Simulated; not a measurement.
Frontier orbitals of `C#[C][Hf]([OH])([F])[F]`.

Total charge 0; spin multiplicity 1. Correlated methods include outer-core shells of Hf, which these sets cover unevenly. Hf: def2 effective core potential. Geometry: relaxed with PBE0-D4/def2-TZVP. It is one conformer, not always the lowest. Basis def2-TZVPP, the Gaussian-basis code of the program.

```
             functional  HOMO (eV)  LUMO (eV)  gap (eV)
                    PBE      -7.10      -2.09      5.01
                 revPBE      -7.01      -1.97      5.04
                 B97M-V      -7.30      -1.87      5.43
                   PBE0      -8.33      -1.25      7.08
HSE06 (plane-wave form)      -7.93      -1.62      6.31
                  BHLYP      -9.38      -0.30      9.08
                LC-ωPBE     -11.10       1.07     12.17
                ωB97M-V     -10.57       0.83     11.40
```

A quarter of exact exchange (PBE0) shifts PBE's HOMO by −1.23 eV and its LUMO by +0.84 eV; full exchange at long range (ωB97M-V) shifts them by −3.47 and +2.92 eV. The gap opens from 5.01 to 11.40 eV, since occupied levels lose self-interaction and empty ones feel all the electrons. A positive LUMO is unbound and depends on the basis.

LC-ωPBE has ω = 0.4 bohr⁻¹.

Wall times of runs on this molecule (8 atoms): LC-wPBE/def2-TZVPP single point, 2.4 s; PBE0-D4/def2-TZVPP single point, 2.8 s; B97M-V/def2-TZVPP single point, 8 s; wB97M-V/def2-TZVPP single point, 11 s; PBE0-D4/def2-TZVP relaxation, 40 s; PBE0-D4/def2-TZVP vibrational analysis, 1.8 min. They ran on 4 threads of Arm Neoverse V2. The hosts were shared, so the times are rough. The program was a development build.
